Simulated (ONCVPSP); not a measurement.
Cutoff test, Ac (Z = 89), ONCV

Ac, optimised norm-conserving Vanderbilt (ONCV), made with ONCVPSP 4.0.1 (PBEsol, scalar-relativistic). Core [Xe] 4f14 5d10, reference 6s2 6p6 6d1.5 7s1.5. Waves: 6s+7s: rc 3.00 bohr, ncon 5, nbas 10, qcut 4.6 1/bohr, 2 projectors; 6p: rc 3.35 bohr, ncon 4, nbas 8, qcut 3.9 1/bohr, 2 projectors, debl 3.5 Ha; 6d: rc 3.90 bohr, ncon 4, nbas 9, qcut 3.6 1/bohr, 3 projectors, debl 1.1 Ha; f scattering state at 0.03 Ha: rc 2.95 bohr, ncon 4, nbas 7, qcut 3.8 1/bohr, 1 projector. Local part: polynomial inside 2.65 bohr (lpopt 5, dvloc0 0 Ha). Core correction: none.

Q: For each optimised wave give the share of its norm inside rc, the residual kinetic energy above qcut (Ha) and the cutoffs (Ha) for errors of 10, 1, 0.1 and 0.01 mHa per electron.

A:

```tsv
wave	norm inside rc	residual KE	10 mHa	1 mHa	0.1 mHa	0.01 mHa
6s	0.988	1.3e-06	4.6	6.8	8.3	9.4
7s	0.157	2.0e-06	2.5	6.5	8.3	9.6
6p	0.964	2.1e-08	3.1	4.2	5.1	5.9
p projector 2	0.164	2.4e-05	4.7	6.3	7.3	14.8
6d	0.649	2.5e-07	2.6	3.7	4.7	5.4
d projector 2	0.341	5.7e-06	3.6	4.8	5.6	6.7
d projector 3	0.178	1.3e-04	4.1	5.3	7.0	8.9
f projector 1	0.014	7.7e-04	4.2	7.0	19.7	88.6
```

The occupied waves need 6.8 Ha and 8.3 Ha for 1 and 0.1 mHa.

Run time: the ONCVPSP run behind this needed 5.2 s (wall time) on one thread (processor not recorded).
